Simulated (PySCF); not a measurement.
Input for PySCF:
```python
from pyscf import gto, scf, dft

mol = gto.M(
    atom='''
C    -0.012779    0.005755    0.780914
Cl    0.025913    1.460084   -0.229918
Cl   -0.018729   -1.463320   -0.209102
H    -0.925685    0.023919    1.374053
H     0.880226   -0.003446    1.403808
''',
    basis='def2-svp',
    charge=0,
    spin=0,
    verbose=3,
)

mf = dft.RKS(mol)
mf.xc = 'wb97x'
mf.grids.atom_grid = (99, 590)
mf.grids.prune = None
mf.kernel()
```

### Question
What is the computed nuclear repulsion energy (PySCF with WB97X/def2-SVP)?

### Answer
134.6546 Eh

### Question
What is the computed HOMO-LUMO gap (WB97X/def2-SVP)?

### Answer
13.96 eV

### Question
Predict the HOMO energy from WB97X/def2-SVP.

### Answer
-10.98 eV

### Question
What Mulliken (on the basis functions themselves) charges in atom order does WB97X/def2-SVP give?

### Answer
C1 0.05, Cl2 -0.14, Cl3 -0.14, H4 0.11, H5 0.11

### Question
Estimate the total energy that WB97X/def2-SVP returns for this input.

### Answer
-959.368216 Ha

### Question
What is the computed dipole moment (WB97X/def2-SVP)?

### Answer
1.78 D
